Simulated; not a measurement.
Reaction (ligand exchange at the Si–N bond): `CO[SiH2]N[SiH2]O` + `[SH][GeH3]` → `O[SiH2][S][GeH3]` + `CO[SiH2]N`

Calculated with an electronic-structure code (gas phase, PBE0-D4/def2-TZVP geometries, no zero-point term in ΔE). CCSD(T)/CBS is the MP2 limit (def2-TZVPP, def2-QZVPP) plus CCSD(T) − MP2 in def2-TZVPP, frozen cores. This one scheme is used for every species. DFT in def2-TZVPP. B3LYP here is the variant with VWN-RPA as its local correlation; programs differ in this. For Ge outer-core shells are correlated without core-valence functions, which leaves a few kJ/mol of doubt a bond. Scalar relativity is left out up to krypton. One conformer a species, not always the lowest.

**Question.** Is it downhill or uphill in electronic energy at CCSD(T)/CBS, and by how much? (An estimate is asked.)

**Answer.** The program gave: Nearly level: ΔE = +0.1 kJ/mol.

**Question.** What do these levels give: PBE-D4, r2SCAN-D4, PBE0-D4, B3LYP-D4, ωB97X-V, B2PLYP, PBE0, B3LYP, MP2/def2-TZVPP, SCS-MP2/def2-TZVPP, CCSD/def2-TZVPP, HF/CBS(def2)? (Best estimate.)

**Answer.** Computed: PBE-D4 -7.6, r2SCAN-D4 -1.3, PBE0-D4 -5.0, B3LYP-D4 3.2, ωB97X-V 1.7, B2PLYP 0.6, PBE0 -7.5, B3LYP -0.8, MP2/def2-TZVPP 0.2, SCS-MP2/def2-TZVPP 3.3, CCSD/def2-TZVPP 5.8, HF/CBS(def2) 6.6 kJ/mol.

Largest T1 diagnostic among the species: 0.012.

The D4 term adds +4.0 kJ/mol with B3LYP and +2.4 kJ/mol with PBE0; it sums over pairs of atoms, weighted by their polarisabilities, and B3LYP, whose exchange is more repulsive, gets the larger term.

Wall times of runs on species here (6 to 15 atoms): PBE-D4/def2-TZVPP single point (4 runs), 1 to 3.4 s each on 2 to 4 threads, plus one NVIDIA H100 GPU for one of the runs; PBE0-D4/def2-TZVP vibrational analysis, 33 s on 2 threads. They ran on AMD EPYC 7R13 or AMD EPYC 9R45 (where recorded). Some hosts and some GPUs were shared, so the times are rough. The program was a development build.
